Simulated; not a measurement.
Start from `C[CH2][Ga]([F])[SH]` and change one atom or group to get `[CH3][Ga]([F])[SH]`.

PBE0-D4/def2-TZVP geometries, multiplicity 1. Each molecule was computed in one conformer, which needn't be the lowest.

Scalar relativity is left out up to krypton.

```tsv
property	`C[CH2][Ga]([F])[SH]`
HOMO energy (PBE0/def2-TZVPP) / eV	-7.82
LUMO energy (B3LYP/def2-TZVPP) / eV	-0.97
size of the dipole moment (B3LYP/def2-TZVPP) / D	3.56
HOMO–LUMO gap (PBE/def2-TZVPP) / eV	5.11
HOMO–LUMO gap (PBE0/def2-TZVPP) / eV	7.12
zero-point energy (PBE0-D4/def2-TZVP) / kJ/mol	201.1
```

**Question.** Give the same properties after the change, and the shifts. (Best estimate.)

**Answer.** Computed: 
```json
{"property": "HOMO energy (PBE0/def2-TZVPP) / eV", "`[CH3][Ga]([F])[SH]`": "-7.87", "shift": "-0.05"}
{"property": "LUMO energy (B3LYP/def2-TZVPP) / eV", "`[CH3][Ga]([F])[SH]`": "-0.98", "shift": "-0.01"}
{"property": "size of the dipole moment (B3LYP/def2-TZVPP) / D", "`[CH3][Ga]([F])[SH]`": "3.37", "shift": "-0.19"}
{"property": "HOMO–LUMO gap (PBE/def2-TZVPP) / eV", "`[CH3][Ga]([F])[SH]`": "5.14", "shift": "0.03"}
{"property": "HOMO–LUMO gap (PBE0/def2-TZVPP) / eV", "`[CH3][Ga]([F])[SH]`": "7.16", "shift": "0.04"}
{"property": "zero-point energy (PBE0-D4/def2-TZVP) / kJ/mol", "`[CH3][Ga]([F])[SH]`": "124.6", "shift": "-76.5"}
```

The zero-point energy changes by -76.5 kJ/mol with -9 modes. Dipoles are sizes alone; their direction can turn.

B3LYP here is the variant with VWN-RPA as its local correlation; programs differ in this.

Positive LUMOs are unbound, so they and the gaps depend on the basis.

Wall-clock times of runs on species here (8 to 11 atoms): PBE0-D4/def2-TZVPP single point (2 runs), 2.4 to 5.5 s each; PBE0-D4/def2-TZVP relaxation (2 runs), 37 to 90 s each; PBE0-D4/def2-TZVP vibrational analysis (2 runs), 93 s to 3.8 min each. They ran on 4 threads of Arm Neoverse V1 (where recorded). Some hosts were shared with other jobs. The program was a development build.
